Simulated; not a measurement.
Nd, configuration [Xe] 4f4 6s1.75 6p0.25 (fractional occupations, a model configuration). Method: Dirac Kohn-Sham, BLYP, spin-unpolarised, spherical densities, finite nucleus; open shells fill j = l - 1/2 first; Fermi nuclear charge, rms radius 4.9123 fm; computed with a radial shooting solver on a logarithmic mesh with Libxc functionals.

Normalised radial functions P(r) = r R(r) (large component), r in bohr:

```
   r/bohr * 6p1/2 (the largest magnitude, 0.435, reaches the edge; | marks zero)
 0.004931                             *
 0.006791                             *
 0.009352                             |*
  0.01288                             |*
  0.01788                             | *
  0.02462                             | *
   0.0339                             |  *
  0.04707                             |  *
  0.06481                             |  *
  0.08926                             |*
   0.1229                           * |
   0.1706                         *   |
    0.235                          *  |
   0.3236                             | *
   0.4492                             |      *
   0.6186                             |   *
    0.852                         *   |
    1.173                  *          |
    1.629                     *       |
    2.243                             |   *
    3.089                             |                 *
    4.288                             |                          *
    5.905                             |                         *
    8.132                             |                 *
     11.2                             |       *
    15.55                             | *
    21.41                             *
```

6p1/2: eigenvalue -1.326 eV, 4 radial nodes at r = 0.0980, 0.293, 0.733, 2.05 bohr, <r> = 6.01 bohr, 90 % of the charge inside 9.12 bohr.

Cost: the calculation behind this took 0.18 s of wall time on one thread (processor not recorded).
